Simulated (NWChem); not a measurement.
# CH$_{7}$GaO; SMILES of its parts O.[GaH2][CH3]

```xyz
10

Ga     0.4031     0.1225     0.0723
H      1.2314    -0.2939    -1.2177
H      1.0659    -0.1836     1.4832
C     -0.9987     1.5056    -0.0705
H     -1.6881     1.4787     0.7873
H     -1.5860     1.3972    -0.9953
H     -0.5353     2.5060    -0.0899
O     -0.7938    -1.7238     0.0738
H     -0.5907    -2.2176     0.8784
H     -0.4938    -2.2811    -0.6555
```
Atoms are numbered in this order, from 1.

Level: PBE0/def2-SVP (NWChem), optimised geometry, unscaled harmonic frequencies. 

```csv
frequency (cm⁻¹),IR intensity (km/mol)
77,2.2
82,52.8
128,4.4
272,30.3
327,13.5
427,307.3
428,18.4
568,23.3
630,41.8
640,15.0
754,171.8
766,163.1
771,80.8
1216,9.6
1430,0.7
1432,2.1
1615,73.4
1888,356.8
1904,166.0
3052,8.4
3150,9.9
3165,9.8
3842,80.6
3939,129.2
```

- zero-point energy: 46.4 kcal/mol
- thermal correction to the enthalpy at 298.15 K (with zero-point energy): 51.6 kcal/mol
- heat capacity Cv: 23.6 cal/(mol K)
- entropy at 298.15 K and 1 atm (symmetry number 1): 82.2 cal/(mol K)
- dipole moment: 3.67 D

Rigid rotor and harmonic oscillator; modes under 100 cm⁻¹ make the entropy uncertain.
